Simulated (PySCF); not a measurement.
Telling isomers of C$_{4}$H$_{5}$F$_{3}$O apart by NMR

PySCF 2.14 calculation with structure optimised with GFN2-xTB and shieldings: GIAO PBE0/pcSseg-1; isolated molecule, averaged over atoms made equivalent by symmetry, fast rotation or ring inversion, single conformer, non-relativistic Hamiltonian.

References, each an isolated molecule treated in the same way: TMS for ¹H (31.72 ppm), ¹³C (186.93 ppm). Splittings of carbon signals by F and P are missing where no couplings were computed. Where no couplings were computed, multiplicities follow the n + 1 count of equivalent neighbours, and m marks all less simple cases (inequivalent or close neighbours, rings, F or P nearby). Shifts are as computed. Against solution values, carbons near 30 ppm lie about +3 ppm off and those near 130 ppm about +5 ppm. Of 1211 compounds with measured shifts, 218 miss one by over three times the rms of a fit or turn the order of signals round; such compounds aren't used in these exercises.

(1) Tabulate the signals of `FC(F)(F)[C@@H]1CCO1`, `FCO/C=C\C(F)F` and their relative energies.

(2) What is the quickest way to tell FC(F)(F)[C@@H]1CCO1 from FCO/C=C\C(F)F?

Answers

(1) 
| SMILES | carbon types | δC | δH | E rel. (kcal/mol) |
| --- | --- | --- | --- | --- |
| FC(F)(F)[C@@H]1CCO1 | 1×C 1×CH 2×CH2 | 134.1, 81.2, 72.3, 24.7 | 4.96 (m, 1H), 4.85 (m, 1H), 4.83 (m, 1H), 2.95 (m, 1H), 2.75 (m, 1H) | 0.0 |
| FCO/C=C\C(F)F | 3×CH 1×CH2 | 156.4, 116.2, 113.2, 106.0 | 7.10 (m, 1H), 6.64 (m, 1H), 5.80 (m, 2H), 5.34 (m, 1H) | 8.6 |

Energies are electronic energies at PBE0/pcSseg-1 on these geometries, without zero-point or thermal terms, each for the one conformer computed, which needn't be the lowest.

(2) Both give the same number of carbon signals, but DEPT or the intensities differ. The first has a CF3 carbon (C) at 134.1 ppm, the second an alkene carbon bearing oxygen (CH) at 156.4 ppm. In the proton spectra the most deshielded non-exchanging signals are 4.96 (m, 1H) and 7.10 (m, 1H).

Run times: of two timed runs behind this (PBE0/pcSseg-1 NMR shielding; inputs of 13 atoms), the shorter needed 39 s of wall time and the longer 50 s, on one thread of Arm Neoverse N1 or Intel Xeon at 2.5 GHz. The hosts were shared with other jobs.
